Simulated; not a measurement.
Values are calculated unless marked as measured or tabulated.
Species: Pu. Configuration: [Rn] 5f4.5 7s2 7p1.5 (fractional occupations, a model configuration). Level of theory: scalar-relativistic Kohn-Sham, PBE, spin-unpolarised, spherical densities, point nucleus (a radial shooting solver on a logarithmic mesh with Libxc functionals).

Unscreened Slater integrals over Kohn-Sham orbitals (eV).

integral,value
"F0(7p,7p)",4.8253
"F2(7p,7p)",2.6246
"F0(7p,7s)",5.5063
"G1(7p,7s)",2.9868
"F0(7p,5f)",6.2387
"F2(7p,5f)",0.98668
"G2(7p,5f)",0.24114
"G4(7p,5f)",0.21625
"F0(7p,6p)",6.1226
"F2(7p,6p)",1.3421
"G0(7p,6p)",0.21590
"G2(7p,6p)",0.29830
"F0(7s,7s)",6.7850
"F0(7s,5f)",8.5586
"G3(7s,5f)",0.53068
"F0(7s,6p)",8.3077
"G1(7s,6p)",0.81116
"F0(5f,5f)",19.357
"F2(5f,5f)",9.5709
"F4(5f,5f)",6.2206
"F6(5f,5f)",4.5550
"F0(5f,6p)",15.933
"F2(5f,6p)",7.2364
"G2(5f,6p)",4.9685
"G4(5f,6p)",3.6449
"F0(6p,6p)",14.317
"F2(6p,6p)",7.8390

Derived for the open shells (J is the average intra-shell exchange parameter used in DFT+U). 5f: F4/F2 = 0.650, F6/F2 = 0.476, J = (286 F2 + 195 F4 + 250 F6)/6435 = 0.7908 eV. 7p: J = F2/5 = 0.5249 eV.

The run behind this took 0.17 s (wall time) on one thread (processor not recorded).
